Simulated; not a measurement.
Sb4+, 47 electrons, occupied as [Kr] 4d10 4f1 (not the ground configuration). Calculated with a radial shooting solver on a logarithmic mesh with Libxc functionals: Dirac Kohn-Sham, BLYP, spin-unpolarised, spherical densities, point nucleus; open shells are shared between the two j in proportion to 2j + 1.

Normalised radial functions P(r) = r R(r) (large component), r in bohr:

```
   r/bohr * 4p1/2, o 4f5/2 (the largest magnitude, 1.26, reaches the edge; | marks zero, & curves that meet)
 0.001511                             &
 0.001759                             &
 0.002031                             &
 0.002346                             &
 0.002709                             &
 0.003129                             &
 0.003613                             &
 0.004173                             &
 0.004858                             o*
  0.00561                             o*
 0.006479                             o*
 0.007483                             o*
 0.008642                             o*
 0.009981                             o *
  0.01153                             o *
  0.01342                             o *
   0.0155                             o  *
   0.0179                             o   *
  0.02067                             o   *
  0.02387                             o    *
  0.02757                             o     *
  0.03184                             o      *
  0.03706                             o       *
   0.0428                             o        *
  0.04943                             o         *
  0.05709                             o         *
  0.06593                             o         *
  0.07614                             o        *
  0.08794                             o      *
   0.1024                             o   *
   0.1182                             o*
   0.1365                          *  o
   0.1577                     *       |o
   0.1821                 *           |o
   0.2103               *             |o
   0.2429              *              |o
   0.2828                *            | o
   0.3266                     *       |  o
   0.3771                            *|  o
   0.4356                             |   o  *
    0.503                             |    o         *
   0.5809                             |     o               *
   0.6709                             |      o                  *
    0.781                             |       o                  *
    0.902                             |        o               *
    1.042                             |         o         *
    1.203                             |         o    *
    1.389                             |         *o
    1.605                             |     *     o
    1.853                             |  *        o
    2.157                             |*           o
    2.491                             |*          o
    2.877                             *           o
    3.323                             *         o
    3.838                             *        o
    4.432                             *     o
    5.119                             *   o
    5.959                             * o
    6.882                             *o
    7.948                             *o
    9.179                             &
```

4p1/2: eigenvalue -152.30 eV, 2 radial nodes at r = 0.122, 0.386 bohr, <r> = 0.830 bohr, 90 % of the charge inside 1.22 bohr. 4f5/2: eigenvalue -20.649 eV, 0 radial nodes, <r> = 2.57 bohr, 90 % of the charge inside 4.15 bohr.

The calculation behind this took 0.12 s of wall time on one thread of AMD EPYC 7R43. The host was shared, so the time is rough.
